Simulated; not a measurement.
Consider the ligand exchange at the Si–N bond: `C#CN[SiH3]` + `C=CCS` → `C=CCS[SiH3]` + `C#CN`.

Isolated molecules relaxed with PBE0-D4/def2-TZVP; ΔE leaves out vibrations. CBS: MP2 limit from def2 TZ/QZ plus the TZ coupled-cluster correction, frozen cores. This one scheme is used for every species. Functionals use def2-TZVPP. One conformer a species, not always the lowest.

| species | revPBE energy (Eh) |
| --- | --- |
| `C#CN[SiH3]` | -423.36068 |
| `C=CCS` | -516.04240 |
| `C=CCS[SiH3]` | -806.70285 |
| `C#CN` | -132.70604 |

Task: Work out ΔE.

Result: ΔE = (-806.70285) + (-132.70604) − (-423.36068) − (-516.04240) = -0.00581 Eh = -15.3 kJ/mol. CCSD(T)/CBS gives -11.3 kJ/mol.

Task: What do rigid-rotor, harmonic-oscillator terms from PBE0-D4/def2-TZVP frequencies (298.15 K, 1 bar) make of the CCSD(T)/CBS value? (Estimate.)

Result: The calculation gave: ΔZPE = +7.1 kJ/mol, ΔH = -4.5 kJ/mol, ΔS = -14 J/(mol·K), ΔG = -0.4 kJ/mol.

Largest T1 diagnostic among the species: 0.012.

The D4 term adds −7.1 kJ/mol with B3LYP and −4.0 kJ/mol with PBE0; it sums over pairs of atoms, weighted by their polarisabilities, and B3LYP, whose exchange is more repulsive, gets the larger term. At CCSD(T), def2-SVP lies +3.1 kJ/mol from the extrapolated value and def2-TZVPP +2.9 kJ/mol.

B3LYP here is the variant with VWN-RPA as its local correlation; programs differ in this.

Wall-clock times of runs on species here (6 to 13 atoms): PBE0-D4/def2-TZVPP single point (4 runs), 0.6 to 3.4 s each; CCSD(T)/def2-SVP single point (4 runs), 0.4 to 5 s each; CCSD(T)/def2-TZVPP single point (4 runs), 3.3 s to 3.3 min each; PBE0-D4/def2-TZVP vibrational analysis (4 runs), 15 s to 3.4 min each. They ran on 2 to 4 threads of AMD EPYC 7B13 or Arm Neoverse V2 (where recorded). Some hosts were shared, and the program was a development build.
